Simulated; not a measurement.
Task: Coherent X-ray form factor from a spherical all-electron density. Method: scalar-relativistic Kohn-Sham, r2SCAN, spin-unpolarised, spherical densities, finite nucleus; meta-GGA in the generalised Kohn-Sham scheme; Fermi nuclear charge, rms radius of each element as measured or else 0.836 A^(1/3) + 0.57 fm; computed with a radial shooting solver on a logarithmic mesh with Libxc functionals.

| sin(theta)/lambda (1/angstrom) | f0 (electrons) |
|---|---|
| 0.05 | 85.141 |
| 0.1 | 82.735 |
| 0.15 | 79.227 |
| 0.2 | 75.157 |
| 0.25 | 70.992 |
| 0.3 | 67.027 |
| 0.4 | 60.079 |
| 0.5 | 54.252 |
| 0.6 | 49.171 |
| 0.8 | 40.750 |
| 1 | 34.348 |
| 1.25 | 28.210 |
| 1.5 | 23.379 |
| 2 | 17.043 |

The species is in the configuration that NIST lists as its ground one. Which atom or ion scatters so?

Result: The thorium ion Th4+, [Rn]. Extrapolating in s^2 from the first two rows gives f0(0) = 85.9, near the electron count 86; among species with that count, the fall with angle is slower the higher Z, and the table is that of Z = 90; from so few rows the species is fixed only to a neighbour or two.

Cost: the run behind this took 0.14 s (wall time) on one thread (processor not recorded).
